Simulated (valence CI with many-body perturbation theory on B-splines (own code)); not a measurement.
Results of a calculation; reference values are marked as such.
**A CI+MBPT run for Fm⁵⁹⁺**

The program does CI of the valence electrons with many-body perturbation theory for a frozen closed Dirac-Fock core.

Command, and the settings that its task file holds:

```sh
python run_cv.py task.json out
```

```
atom Fm  Z=100  mass_number=257  rms_radius_fm=5.8852
core [Kr]
valence 4s5
avg = 1
basis = S
breit = 1
cap = 10000
capref = 1200
cscale = 1
de = 0.0
dress = 0
eps = 2e-08
extrap = 1
h = 0.27
hh = 1
l2 = 3
lcore = 6
maxit = 60
n2 = 5
natural = 1
nlev = 21
nno = [3, 3, 3, 3, 1]
nroot = 26
nsp = [3, 3, 2, 2, 0]
pt2 = 1
qed = 1
rpa = 1
s1 = 1
s2 = 1
s3 = 1
screen = 1
tol = 2e-05
whole = 1
```

What became of the run, and why?

It gave no result: a shell was given more electrons than it holds. The program said: "a valence shell holds more than 4l+2 electrons".
